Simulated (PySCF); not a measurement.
Constitutional and geometric isomers with formula CH5NSi2. Gas-phase values, no solvent. One relaxed conformer stands for each flexible species; it need not be the lowest. Strings in code marks are SMILES.

Calculation: B3LYP-D3(BJ)/def2-TZVP in PySCF. B3LYP has the VWN-RPA correlation part, as in Gaussian. Delta-SCF ions had no search for a lower state. 

```
species                                         HOMO–LUMO gap (eV)  vertical ionisation energy (Delta-SCF) (eV)
----------------------------------------------  ------------------  -------------------------------------------
`[SiH2]=CN=[SiH2]` (Si–C–N–Si torsion 180°)                   2.95                                         7.20
`C1N[SiH2][SiH]=1`                                            3.68                                         7.59
`N=C=[SiH][SiH3]`                                             3.99                                         8.09
`C=[SiH]N=[SiH2]` (C–Si–N–Si torsion 32°)                     2.89                                         7.51
`C1N=[SiH][SiH2]1`                                            4.37                                         8.37
`C=N[SiH]=[SiH2]` (C–N–Si–Si torsion 168°)                    3.31                                         7.74
`C1(=N)[SiH2][SiH2]1`                                         4.03                                         8.37
`[H]/N=[SiH]/[SiH]=C` (C–Si–Si–N torsion 180°)                3.97                                         8.63
```
